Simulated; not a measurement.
Reactions of `SC1=NC1`.

Calculated with an electronic-structure code (gas phase, PBE0-D4/def2-TZVP geometries, no zero-point term in ΔE). CCSD(T)/CBS adds triple-zeta CCSD(T) − MP2 to the extrapolated MP2 energy (def2 sets, frozen cores). This one scheme is used for every species, atoms too. DFT in def2-TZVPP. Open shells (•) are unrestricted, without spin–orbit coupling. Spin–orbit coupling would lower the free atoms: a little for C, S. Bonds to Se are less sure, by a few kJ/mol each and by 10 to 20 or more in all where they break to atoms, as the def2 sets lack core-valence functions. Scalar relativity is left out up to krypton. One conformer a species, not always the lowest.

| reaction | r2SCAN-D4 (kcal/mol) | revPBE-D4 (kcal/mol) | CCSD/CBS(def2) (kcal/mol) |
| --- | --- | --- | --- |
| `SC1=NC1` → `CN=C=S` | -41.2 | -38.7 | -37.3 |
| `SC1=NC1` → 2 C• + 3 H• + N• + S• | 637.0 | 646.7 | 614.4 |
| `SC1=NC1` + H₂Se → `[SeH]C1=NC1` + H₂S | 0.9 | 0.6 | -0.2 |
| `SC1=NC1` → `C1=NCS1` | -15.7 | -16.2 | -17.4 |
| `SC1=NC1` + H₂ → `C1=NC1` + H₂S | -6.1 | -3.8 | -11.5 |
| `SC1=NC1` → `N=C1CS1` | -17.1 | -16.8 | -15.1 |

(1) Give the CCSD(T)/CBS values in the same order. (Estimate.)

Largest T1 diagnostic: 0.016, for `CN=C=S`.

## Answers

(1) The calculation gave: -37.9, 630.6, -0.2, -17.8, -9.7, -15.5 kcal/mol.

Wall times of runs on species here (2 to 7 atoms): revPBE-D4/def2-TZVPP single point (9 runs), 0.1 to 2 s each; PBE0-D4/def2-TZVP vibrational analysis (9 runs), 0.15 s to 1.9 min each. They ran on 2 threads of various AMD EPYC and Arm Neoverse processors (where recorded). Some hosts were shared, and the program was a development build.
